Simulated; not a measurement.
Basis sets compared for cis-MnBr2(acac)2 (C10H14Br2MnO4). Charge 0, multiplicity 4. Geometry PBE-D4/def2-SVP. The program on 2 threads of AMD EPYC 7R13 on a shared host and a share (18 GiB) of an NVIDIA H100 80GB HBM3; times are rough, and most runs start from earlier orbitals.

```xyz
31

Mn   -1.1298    0.2430    0.4648
Br   -2.0813   -0.1314    2.6017
Br   -3.0584    1.2375   -0.4856
O     0.5775   -0.4719    1.1201
C     0.8771   -1.7051    1.2899
C     2.1901   -1.9467    1.9908
C     0.0739   -2.7908    0.8801
C    -1.1376   -2.6306    0.1814
C    -1.9185   -3.8278   -0.2951
O    -1.6781   -1.5013   -0.1057
H     2.5003   -3.0072    1.9562
H     2.9758   -1.3061    1.5433
H     2.0845   -1.6342    3.0514
H     0.4349   -3.8092    1.0711
H    -1.3705   -4.7762   -0.1491
H    -2.1757   -3.6987   -1.3654
H    -2.8784   -3.8689    0.2612
O    -0.4797    1.9659    0.9934
C     0.0745    2.8596    0.2558
C     0.3176    4.1725    0.9539
C     0.4406    2.6800   -1.0916
C     0.2968    1.4523   -1.7727
C     0.7545    1.3128   -3.2027
O    -0.2193    0.3949   -1.2681
H     0.9079    4.8759    0.3392
H    -0.6637    4.6312    1.1969
H     0.8310    3.9883    1.9187
H     0.9052    3.5206   -1.6222
H     1.3545    2.1770   -3.5419
H    -0.1424    1.2174   -3.8509
H     1.3364    0.3770   -3.3188
```

Single mean-field runs in def2-TZVP are fitted with def2-universal-jkfit. At PBE0-D4/def2-SVP, PBE0-D4/def2-TZVP the charge 0 quartet is spin-contaminated (final ⟨S²⟩ up to 3.97, 3.75 for a pure state).

Binding counts from free atoms (Mn sextet, Br doublet, O triplet, C triplet, H doublet) in the same basis, without a counterpoise term.

| level | functions | energy (Eh) | HOMO (eV) | LUMO (eV) | binding per atom (eV) | wall time |
| --- | --- | --- | --- | --- | --- | --- |
| PBE-D4/def2-SVP | 361 | -6986.8583 | -5.45 | -4.05 | 4.68 | 5.5 s |
| PBE0-D4/def2-SVP | 361 | -6987.0387 | -6.78 | -3.83 | 4.50 | 5.5 s |

(1) Estimate the rows for PBE-D4/def2-TZVP (with forces), PBE0-D4/def2-TZVP (with forces).

Answers

(1) 
| level | functions | energy (Eh) | HOMO (eV) | LUMO (eV) | binding per atom (eV) | wall time |
| --- | --- | --- | --- | --- | --- | --- |
| PBE-D4/def2-TZVP (with forces) | 659 | -6988.4055 | -5.64 | -4.16 | 4.61 | 9 s |
| PBE0-D4/def2-TZVP (with forces) | 659 | -6988.5773 | -6.89 | -3.78 | 4.43 | 9.5 s |
